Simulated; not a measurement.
`B[S][ZnH]` + `C[SiH2]N` → `C[SiH2][NH][ZnH]` + `BS` at 298.15 K and 1 bar (ligand exchange at a Zn–S bond).

Computed with an electronic-structure code on PBE0-D4/def2-TZVP structures; ΔE is electronic, products minus reactants. CCSD(T)/CBS is the MP2 limit (def2-TZVPP, def2-QZVPP) plus CCSD(T) − MP2 in def2-TZVPP, frozen cores. This one scheme is used for every species. Scalar relativity is left out up to krypton. One conformer a species, not always the lowest.

| species | CCSD(T)/CBS energy (Eh) | H − E (kJ/mol) | S (J/(mol·K)) |
| --- | --- | --- | --- |
| `B[S][ZnH]` | -2202.78318 | 91.3 | 306.3 |
| `C[SiH2]N` | -386.08232 | 225.7 | 304.4 |
| `C[SiH2][NH][ZnH]` | -2164.46335 | 220.6 | 357.3 |
| `BS` | -424.38198 | 90.6 | 245.0 |

H − E and S are ideal-gas, rigid-rotor, harmonic terms from PBE0-D4/def2-TZVP, for one conformer and one mirror image of each species. 1 Eh = 2625.50 kJ/mol, R = 8.31446 J/(mol·K).

Q: By hand: ΔE, ΔH, ΔS and ΔG.

A: ΔE = (-2164.46335) + (-424.38198) − (-2202.78318) − (-386.08232) = 0.02017 Eh = 53.0 kJ/mol. Δ(H − E) = 220.6 + 90.6 − 91.3 − 225.7 = -5.8, so ΔH = 47.2 kJ/mol. ΔS = 357.3 + 245.0 − 306.3 − 304.4 = -8.4 J/(mol·K). ΔG = 47.2 − 298.15 × (-8.4)/1000 = 49.7 kJ/mol.

Q: By hand: the equilibrium constant, and the temperature at which ΔG would vanish if ΔH and ΔS stayed fixed.

A: log₁₀ K = −ΔG/(RT ln 10) = -8.7. ΔH and −TΔS have one sign here, so there is no such temperature.

The number of gas molecules stays the same, so ΔS is small and ΔH decides. A doubt of 5 kJ/mol in ΔE shifts log₁₀ K by 0.9 here. Other conformers and mirror images would add mixing entropy, several J/(mol·K) or more a flexible species. Modes under 60 cm⁻¹, often nearly free rotors, make the harmonic entropy too high. These are equilibria of isolated gas molecules and say nothing of rates. Largest T1 diagnostic: 0.017 (customary marks: 0.02 for closed shells, 0.045 for open ones).

ΔS is within the doubt of such terms, so its sign, and with it that verdict, could turn.

Wall times of runs on species here (5 to 11 atoms): PBE0-D4/def2-TZVPP single point (4 runs), 0.55 to 2.9 s each on 2 to 4 threads; CCSD(T)/def2-QZVPP single point, 12 s on 2 threads; MP2/def2-QZVPP single point, 18 s on 2 threads; PBE0-D4/def2-TZVP relaxation (4 runs), 4.1 to 52 s each on 2 to 4 threads; CCSD(T)/def2-TZVPP single point (2 runs), 1.5 to 50 s each on 2 threads; PBE0-D4/def2-TZVP vibrational analysis (4 runs), 8 s to 2.6 min each on 2 to 4 threads. They ran on AMD EPYC 7R13 or Intel Xeon Platinum 8488C (where recorded). Some hosts were shared, and the program was a development build.
